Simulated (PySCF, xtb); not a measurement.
Ga2(mu-H)2(Me)4 (C4H14Ga2), SMILES [CH3][GaH][CH3].[CH3][GaH][CH3] (of the two monomers; the molecule is their bridged dimer), neutral, multiplicity 1.

Harmonic wavenumbers (cm⁻¹) from xtb with GFN2-xTB at its own minimum, in rising order: 33, 55, 63, 69, 75, 81, 89, 90, 97, 99, 116, 138, 466, 467, 474, 491, 504, 523, 527, 537, 582, 590, 626, 653, 658, 675, 688, 715, 1176, 1183, 1253, 1261, 1280, 1282, 1434, 1435, 1437, 1440, 1440, 1441, 1442, 1443, 2919, 2921, 2922, 2924, 2925, 2925, 2926, 2928, 2928, 2929, 2931, 2933.

### Question
What does PySCF with B3LYP-D3(BJ)/def2-SVP give at its own minimum? (The exact figures need the calculation; the answer reports its results.)

### Answer
58, 79, 85, 87, 92, 94, 114, 129, 133, 137, 137, 218, 528, 537, 585, 586, 589, 635, 666, 696, 698, 752, 762, 781, 783, 804, 1211, 1211, 1218, 1223, 1226, 1245, 1307, 1429, 1430, 1432, 1433, 1434, 1437, 1439, 1442, 1473, 3032, 3032, 3032, 3033, 3122, 3122, 3123, 3123, 3134, 3134, 3135, 3135. Paired by order, the mean absolute difference is 100 cm⁻¹ and the zero-point energies are 91.8 and 99.4 kcal/mol.
